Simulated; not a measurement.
The numbers below are computed, except where a source is named.
Question: These are the eigenvalues of the occupied orbitals of an atom or ion with whole-number occupations (Ry). Level of theory: non-relativistic Kohn-Sham, TPSS, spin-polarised, spherical densities, point nucleus; meta-GGA in the generalised Kohn-Sham scheme (a radial shooting solver on a logarithmic mesh with Libxc functionals).

orbital  eigenvalue
1s up     -8962.969
1s down   -8962.619
2s up     -1998.964
2s down   -1998.795
2p up     -1959.745
2p down   -1959.417
3s up     -828.5487
3s down   -827.5740
3p up     -812.8524
3p down   -811.8450

Which element is it, and in what charge state? The configuration may be excited. Open shells, if any, are filled with parallel spins first.

Answer: Z = 98, californium, charge +81: Cf81+ in [Ne] 3s2 3p5. The list shows which subshells hold electrons but not how many an open one holds; the 1s level, -4481.5 hartree, gives Z - s = 94.7 by -(Z - s)^2/2, which with screening narrows Z to a few neighbours, and the depths of the outer levels then fix element, charge and occupations together.

Cost: the calculation behind this took 0.08 s (wall time) on one thread (processor not recorded).
